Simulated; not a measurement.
The numbers below are computed, except where a source is named.
Bk II, configuration [Rn] 5f9 7s1. Level of theory: scalar-relativistic Kohn-Sham, PBE, spin-polarised, spherical densities, point nucleus; open shells are filled with parallel spins first (spin-orbit coupling, left out, can overturn this in heavy ions) (a radial shooting solver on a logarithmic mesh with Libxc functionals).

Normalised radial functions P(r) = r R(r), r in bohr:

| r | 6p up |
|---|---|
| 0.002163 | 0.0089 |
| 0.002979 | 0.0146 |
| 0.004069 | 0.0234 |
| 0.005604 | 0.0374 |
| 0.007717 | 0.0581 |
| 0.01063 | 0.0868 |
| 0.01452 | 0.1212 |
| 0.01999 | 0.1554 |
| 0.02754 | 0.1702 |
| 0.03792 | 0.1359 |
| 0.0518 | 0.0313 |
| 0.07134 | -0.1284 |
| 0.09825 | -0.2323 |
| 0.1353 | -0.1286 |
| 0.1848 | 0.1603 |
| 0.2545 | 0.3238 |
| 0.3505 | 0.0360 |
| 0.4827 | -0.4165 |
| 0.6595 | -0.3622 |
| 0.9082 | 0.2807 |
| 1.251 | 0.8396 |
| 1.722 | 0.8498 |
| 2.353 | 0.5128 |
| 3.24 | 0.1902 |
| 4.463 | 0.0405 |
| 6.146 | 0.0042 |
| 8.396 | 0.0002 |
| 11.56 | 0.0000 |

6p up: eigenvalue -31.086 eV, 4 radial nodes at r = 0.0554, 0.157, 0.359, 0.803 bohr, <r> = 1.67 bohr, 90 % of the charge inside 2.43 bohr.

Cost: the calculation behind this needed 0.76 s on one thread (processor not recorded).
